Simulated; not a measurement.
Si₃C. Total charge 0; singlet. Geometry r2SCAN-D4/def2-TZVP; atoms count from 1.

Cartesian coordinates in Å:
```
Si -0.9592 1.5197 0.3203
Si 0.7017 0.0166 0.9827
Si -0.2332 -0.1177 -1.1787
C 0.4907 -1.4186 -0.1243
```

The restricted singlet is unstable: a solution with broken spin symmetry lies lower. The geometry of the singlet was relaxed on an unsound state (restricted singlet, unstable towards broken spin symmetry). At PBE0-D4/def2-TZVP a triplet of charge 0 lies 0.29 eV below the restricted singlet, each at its own geometry. The structure comes from a short search, and lower isomers may exist.

Question: Estimate the Mulliken populations from the PBE0/def2-TZVP orbitals of the program.

Answer: 
| atom | charge (e) |
| --- | --- |
| Si1 | 0.04 |
| Si2 | 0.10 |
| Si3 | 0.10 |
| C4 | -0.24 |
Mulliken values and Mayer orders depend strongly on the basis.

Question: And the Mayer bond orders between bonded heavy atoms (over 0.3)?

Answer: Si1–Si2 1.05 (2.34 Å); Si1–Si3 1.05 (2.34 Å); Si2–Si3 0.94 (2.36 Å); Si2–C4 1.26 (1.82 Å); Si3–C4 1.26 (1.82 Å). Values over 0.3 also appear between atoms too far apart for a bond (Si1–C4 0.46 at 3.31 Å); they arise where an orbital or an unpaired electron spreads over both atoms.
